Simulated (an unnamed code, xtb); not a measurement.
**A geometry optimisation of CH4F2Si with r2SCAN-D4/def2-SVP**

The starting geometry of this gas-phase singlet has its atoms placed at random.

```xyz
8

C     0.1032    1.1362    1.6131
F    -1.3269   -0.9715   -0.1628
F     0.1906   -0.9041   -1.4292
Si    0.6586    0.3854   -0.6179
H     1.0761   -1.3413   -0.5595
H    -0.4190   -0.9894    0.0931
H    -0.2899    1.3661   -1.4646
H     0.2966    1.3148    0.4410
```

Q: One run relaxed it with r2SCAN-D4/def2-SVP. What is a likely outcome?

A: It ends as `C[SiH](F)F`. Distances that change by over a tenth: Si4–H5 (1.78 → 2.46 Å). Contacts that open: F2–H6 (0.94 → 3.07 Å), Si4–H8 (1.45 → 2.46 Å). Contacts that close: C1–Si4 (2.42 → 1.84 Å), C1–H5 (3.44 → 1.10 Å), C1–H6 (2.66 → 1.10 Å), F2–Si4 (2.45 → 1.62 Å).

The energy falls by 16.41 eV over 30 steps:

```csv
step,E − E(last) (eV)
1,16.415
4,11.186
7,8.215
11,5.429
14,4.250
17,3.533
20,0.903
24,0.033
27,0.001
30,0.000
```

Final geometry (Å):

```xyz
8

C     0.4971    0.1356    0.6049
F    -1.9171   -0.3582   -0.7918
F     0.2603   -1.3498   -1.7950
Si   -0.3434   -0.0601   -1.0257
H     1.5778    0.3039    0.4746
H     0.3637   -0.7698    1.2181
H    -0.2321    1.1042   -1.9350
H     0.0829    0.9902    1.1630
```

From the same start GFN2-xTB ends elsewhere, in pieces: CH3FSi + FH.

From so rough a start the end depends on the optimiser's path, so another program may land elsewhere. The end wasn't checked by frequencies. Run with the unnamed code, 46 s on 2 threads of Arm Neoverse V1, with other jobs on the host.
